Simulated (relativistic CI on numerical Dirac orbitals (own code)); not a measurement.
Level scheme of Cf¹⁷⁺

Computed by Dirac-Coulomb-Breit CI, KLI orbitals optimised for each configuration, QED by a radiative potential, unscaled Slater integrals (own radial code, finite nucleus).

Configurations in the expansion (outside the closed core [Xe] 4f14): 5d¹⁰5f6s², 5d¹⁰6s²6p, 5d¹⁰5f³, 5d¹⁰5f6s6p, 5d¹⁰5f²6s, 5d¹⁰6s6p², 5d¹⁰5f²6p, 5d¹⁰5f6s6d, 5d¹⁰6s²5g, 5d¹⁰6s²6d, 5d⁹5f²6s², 5d¹⁰5f6s6f, 5d¹⁰5f²6d, 5d¹⁰6s²7s, 5d¹⁰5f6p6d, 5d¹⁰5f6s6g, 5d¹⁰5f²7s, 5d¹⁰6s²6f, 5d¹⁰6s²7p, 5d¹⁰6s6p6f, 5d¹⁰5f²5g, 5d¹⁰6s6d², 5d¹⁰5f6s7s, 5d¹⁰5f6p7s, 5d¹⁰5f²6f, 5d¹⁰5f6p², 5d¹⁰6p³, 5d¹⁰5g6p², 5d¹⁰6p²6d, 5d¹⁰6s6p6d, 5d¹⁰6p6d², 5d¹⁰5f6d², 5d¹⁰5g6d², 5d¹⁰6d³, 5d¹⁰6s6p7s, 5d¹⁰6p²7s, 5d¹⁰6p6d7s, 5d¹⁰6s5g6p, 5d¹⁰5g6p6d, 5d¹⁰5f5g², 5d¹⁰5g²6p, 5d¹⁰5g³, 5d¹⁰5g²6d, 5d¹⁰5f6f², 5d¹⁰6p6f², 5d¹⁰5g6f², 5d¹⁰6d6f². Double excitations out of closed p, d and f shells are left out; levels of such configurations are missing from the list, as are those of other unlisted configurations, and high levels can miss mixing partners. Some configurations lack a partner that the ground configuration has and come out too high, among them 5d⁹5f²6s², 5d¹⁰6s²6f, 5d¹⁰6s²7p, 5d¹⁰6s²7s.

The lowest level is 5d¹⁰5f6s² ²F°5/2, with 99 % of that term; Hund's rules for 5d¹⁰5f6s² give ²F° with J = 5/2, in agreement.

```csv
No.,Configuration,Term,J,E (cm⁻¹),%,Landé g,Lifetime (s),jj configuration (%)
1,5d¹⁰5f6s²,²F°,5/2,0,99,0.855,,5f5/2 (99)
2,5d¹⁰5f6s²,²F°,7/2,20208,99,1.142,1.05e-02,5f7/2 (99)
3,5d¹⁰6s²6p,²P°,1/2,20345,99,0.664,,6p1/2 (99)
4,5d¹⁰5f²6s,⁴H,7/2,196221,89,0.692,4.32e-07,5f5/2^2 6s (95)
5,5d¹⁰5f²6s,⁴H,9/2,202126,70,0.987,7.62e-08,5f5/2^2 6s (81)
6,5d¹⁰5f6s6p,⁴G,5/2,204345,37,0.870,2.25e-08,5f5/2 6s 6p1/2 (68)
7,5d¹⁰5f²6s,⁴F,3/2,204416,76,0.475,5.55e-09,5f5/2^2 6s (77)
8,5d¹⁰5f²6s,⁴F,5/2,212327,43,0.879,1.96e-09,5f5/2^2 6s (45)
9,5d¹⁰5f²6s,⁴H,11/2,216230,94,1.129,1.02e-02,5f5/2 5f7/2 6s (93)
10,5d¹⁰5f²6s,⁴F,7/2,216952,49,1.124,2.48e-09,5f5/2 5f7/2 6s (62)
11,5d¹⁰5f²6s,⁴F,9/2,219043,34,1.154,6.76e-09,5f5/2 5f7/2 6s (86)
12,5d¹⁰5f6s6p,⁴G,7/2,225165,32,1.064,4.89e-10,5f5/2 6s 6p1/2 (73)
13,5d¹⁰5f²6s,²G,7/2,227988,41,1.005,8.12e-09,5f5/2 5f7/2 6s (74)
14,5d¹⁰5f²6s,²H,9/2,228440,75,0.983,3.26e-08,5f5/2 5f7/2 6s (84)
15,5d¹⁰5f²6s,⁴H,13/2,228568,93,1.219,1.92e-02,5f7/2^2 6s (63)
16,5d¹⁰5f²6s,⁴F,5/2,229061,31,1.038,9.75e-10,5f5/2 5f7/2 6s (58)
17,5d¹⁰5f6s6p,⁴F,3/2,230254,46,0.590,5.06e-10,5f5/2 6s 6p1/2 (80)
18,5d¹⁰5f²6s,⁴P,1/2,234569,69,2.448,1.41e-09,5f5/2^2 6s (66)
19,5d¹⁰5f²6s,²F,5/2,235559,35,1.032,6.82e-10,5f5/2 6s 6p1/2 (41)
20,5d¹⁰5f6s6p,⁴D,7/2,235695,38,1.231,1.70e-09,5f7/2 6s 6p1/2 (78)
21,5d¹⁰6s²6p,²P°,3/2,241778,99,1.333,5.59e-06,6p3/2 (99)
22,5d¹⁰5f²6s,⁴F,9/2,242876,48,1.218,2.31e-09,5f7/2^2 6s (83)
23,5d¹⁰5f²6s,⁴P,5/2,244018,53,1.324,1.23e-08,5f5/2 5f7/2 6s (94)
24,5d¹⁰5f²6s,²H,11/2,244085,68,1.042,1.67e-02,5f5/2 5f7/2 6s (72)
25,5d¹⁰5f²6s,⁴P,3/2,244503,70,1.448,1.31e-08,5f5/2 5f7/2 6s (87)
26,5d¹⁰5f²6s,²D,3/2,251525,46,1.132,9.97e-09,5f5/2 5f7/2 6s (67)
27,5d¹⁰5f6s6p,⁴G,9/2,252615,28,1.178,5.03e-10,5f7/2 6s 6p1/2 (73)
28,5d¹⁰5f6s6p,²F,5/2,255142,39,1.016,3.82e-10,5f7/2 6s 6p1/2 (80)
29,5d¹⁰5f²6s,²F,7/2,255337,77,1.096,5.92e-06,5f7/2^2 6s (88)
30,5d¹⁰5f²6s,²I,13/2,255896,93,1.086,7.21e-03,5f5/2 5f7/2 6s (63)
31,5d¹⁰5f²6s,²I,11/2,258536,71,0.972,4.89e-03,5f7/2^2 6s (65)
32,5d¹⁰5f6s6p,²G,7/2,259396,47,1.023,3.09e-10,5f7/2 6s 6p1/2 (86)
33,5d¹⁰5f²6s,²P,1/2,259760,35,1.770,4.00e-10,5f5/2 5f7/2 6s (60)
34,5d¹⁰5f²6s,²D,5/2,265155,51,1.336,5.68e-09,5f7/2^2 6s (94)
35,5d¹⁰5f²6s,²P,1/2,268029,57,1.361,3.71e-10,6s 6p1/2^2 (39)
36,5d¹⁰5f²6s,²P,3/2,276727,79,1.234,1.26e-07,5f7/2^2 6s (73)
37,5d¹⁰5f²6s,²S,1/2,310284,84,1.994,1.02e-09,5f7/2^2 6s (76)
38,5d¹⁰5f³,⁴I°,9/2,406146,74,0.776,6.21e-09,5f5/2^3 (87)
39,5d¹⁰5f³,⁴F°,3/2,420873,36,0.810,1.04e-09,5f5/2^3 (79)
40,5d¹⁰5f³,⁴I°,11/2,421617,92,0.974,1.55e-08,5f5/2^2 5f7/2 (95)
41,5d¹⁰5f6s6p,⁴F,7/2,425980,43,1.140,9.54e-10,5f5/2 6s 6p3/2 (97)
42,5d¹⁰5f6s6p,⁴F,5/2,428229,45,1.052,4.29e-10,5f5/2 6s 6p3/2 (98)
43,5d¹⁰5f³,⁴G°,5/2,432382,44,0.782,6.39e-10,5f5/2^3 (68)
44,5d¹⁰5f³,²G°,9/2,432587,32,1.010,2.84e-09,5f5/2^2 5f7/2 (83)
45,5d¹⁰5f³,⁴I°,13/2,433420,83,1.081,2.87e-08,5f5/2^2 5f7/2 (50)
46,5d¹⁰5f6s6p,⁴G,9/2,434550,53,1.223,3.21e-08,5f5/2 6s 6p3/2 (67)
47,5d¹⁰5f6s6p,⁴D,3/2,434567,58,0.942,3.81e-10,5f5/2 6s 6p3/2 (95)
48,5d¹⁰5f³,⁴S°,3/2,435382,45,1.391,2.19e-09,5f5/2^2 5f7/2 (88)
49,5d¹⁰5f²6p,⁴I°,9/2,435386,55,0.825,9.46e-11,5f5/2^2 6p1/2 (96)
50,5d¹⁰5f³,⁴F°,5/2,436891,59,0.951,7.07e-10,5f5/2^2 5f7/2 (82)
51,5d¹⁰5f³,²G°,7/2,438742,45,1.030,1.60e-09,5f5/2^2 5f7/2 (88)
52,5d¹⁰5f6s6p,⁴D,1/2,440648,100,-0.004,4.08e-08,5f5/2 6s 6p3/2 (100)
53,5d¹⁰5f³,⁴I°,15/2,443239,68,1.150,4.28e-07,5f5/2 5f7/2^2 (45)
54,5d¹⁰5f³,⁴G°,7/2,446094,60,1.048,1.06e-09,5f5/2^2 5f7/2 (79)
55,5d¹⁰6s6p²,⁴P,3/2,447209,85,1.622,7.75e-10,6s 6p1/2 6p3/2 (93)
56,5d¹⁰5f³,²H°,11/2,448105,42,1.075,5.19e-10,5f5/2^2 5f7/2 (46)
57,5d¹⁰5f6s6p,⁴G,11/2,449353,100,1.272,8.35e-06,5f7/2 6s 6p3/2 (100)
58,5d¹⁰5f²6p,²G°,7/2,449658,34,0.875,9.05e-11,5f5/2^2 6p1/2 (86)
59,5d¹⁰5f³,⁴F°,3/2,450731,28,0.895,3.57e-10,5f5/2^2 5f7/2 (50)
60,5d¹⁰5f³,²K°,13/2,450918,73,0.972,3.57e-09,5f5/2 5f7/2^2 (53)
61,5d¹⁰5f³,⁴F°,9/2,451078,49,1.149,1.18e-09,5f5/2 5f7/2^2 (72)
62,5d¹⁰5f²6p,⁴G°,5/2,451191,43,0.728,1.08e-10,5f5/2^2 6p1/2 (71)
63,5d¹⁰5f6s6p,²F,7/2,451518,42,1.212,5.58e-10,5f7/2 6s 6p3/2 (98)
64,5d¹⁰5f³,²D°,5/2,453241,38,1.135,9.05e-10,5f5/2^2 5f7/2 (78)
65,5d¹⁰5f³,²P°,1/2,453888,65,0.463,5.91e-09,5f5/2^2 5f7/2 (83)
66,5d¹⁰5f6s6p,²F,5/2,454559,47,1.051,3.61e-11,5f7/2 6s 6p3/2 (65)
67,5d¹⁰5f6s6p,²G,9/2,456802,73,1.170,7.62e-10,5f7/2 6s 6p3/2 (66)
68,5d¹⁰5f³,⁴G°,9/2,457689,61,1.092,5.94e-10,5f5/2 5f7/2^2 (64)
69,5d¹⁰5f³,²G°,7/2,458588,44,1.009,1.03e-09,5f5/2 5f7/2^2 (82)
70,5d¹⁰5f³,²D°,3/2,459273,34,1.219,9.57e-10,5f5/2 5f7/2^2 (69)
```

Energies count from the lowest computed level; ° marks odd parity; lifetimes are radiative, by E1, M1, E2, M2, E3 decay to levels of this space only; some are left blank where a channel outside the calculation adds to the decay or the decay crosses a small, uncertain gap. Filled j subshells are mostly left out of the jj labels.

The mean weight of the leading LS term, summed over parents, in these 70 levels is 59 %, and that of the leading jj configuration (from the same eigenvectors) 77 %, so jj coupling describes them better and the LS labels are nominal.

At this charge transitions that keep the count of f electrons are usually good to a few per cent. Terms inside the open d or f shell come out 10 to 20 % too wide with unscaled integrals. Levels that differ in their count of f electrons can be misplaced by several ten thousand cm⁻¹, since the correlation energy of f electrons is missing or only estimated; rates across such gaps can be off by orders of magnitude.

LS names give the leading component of a level, which can be under half, so a name can repeat, a term be missing and a line seem to break the LS rules.

Cost: the run behind this needed 6.5 s on one thread of Arm Neoverse V1. The host was shared with other jobs, which can slow a run.
